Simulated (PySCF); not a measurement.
Fill in the blanks.

[TcH9]2- (charge -2 and singlet state).
Z-matrix (Å and degrees, PBE0-D3(BJ)/def2-SVP geometry), rows numbered from 1:
```
Tc
H   1  1.6523
H   1  1.6508  2  120.24
H   1  1.6519  2  119.53  3   179.93
H   1  1.6894  2   69.31  3  -130.52
H   1  1.6892  2   69.30  3   130.36
H   1  1.6908  2   69.40  3   -49.06
H   1  1.6899  2   69.38  3    48.97
H   1  1.6907  2  135.10  3   -90.38
H   1  1.6900  2  135.06  3    90.31
```

```csv
property,level,value
point group,PBE0-D3(BJ)/def2-SVP,?
"rotational constants A, B, C",PBE0-D3(BJ)/def2-SVP,"29.982, 29.595, 29.545 GHz"
HOMO energy,B3LYP/pcSseg-1 (def2-TZVP on Tc),?
LUMO energy,B3LYP/pcSseg-1 (def2-TZVP on Tc),?
1H chemical shifts (computed TMS as zero) by class,GIAO B3LYP/pcSseg-1 (def2-TZVP on Tc),?
```

The electronic properties come from PySCF, for the isolated species, density fitting. Whether so highly charged an anion holds all its electrons in the gas phase wasn't checked; a finite basis holds them in any case. The ion is multiply charged and computed without counter-ions or solvent. Atoms past krypton carry effective core potentials; spin–orbit coupling is left out. The geometry's basis has no diffuse functions, a weakness for an anion. Atoms bound to Tc lack the heavy atom's spin–orbit term in their shielding, so their NMR values are less reliable. The HOMO energy is positive, so at this level the finite basis confines the outermost electrons. No diffuse functions stand in pcSseg-1 (def2-TZVP on Tc), which bears on an anion's orbital energies.

Task: The LUMO energy?

Result: 8.26 eV.

Task: What are the 1H chemical shifts (computed TMS as zero) by class?

Result: -8.29 (H2/H3/H4/H5/H6/H7/H8/H9/H10) ppm.

Task: What is the HOMO energy?

Result: 2.77 eV.

Task: Give the point group.

Result: D3h.

With B = h/(8π²I), that is 505.379 GHz u Å² over I, the principal moments of inertia are 16.9, 17.1 and 17.1 u Å² (most abundant isotopes). The rotational constants are those of a symmetric top whose three constants happen to lie close together.

Wall times with 10 atoms in the input: B3LYP/pcSseg-1 Tc:def2-TZVP NMR shielding, 1.9 s; PBE0-D3(BJ)/def2-SVP geometry optimisation, 8.9 s. They ran on one thread (processor not recorded). This isn't a like-for-like benchmark.
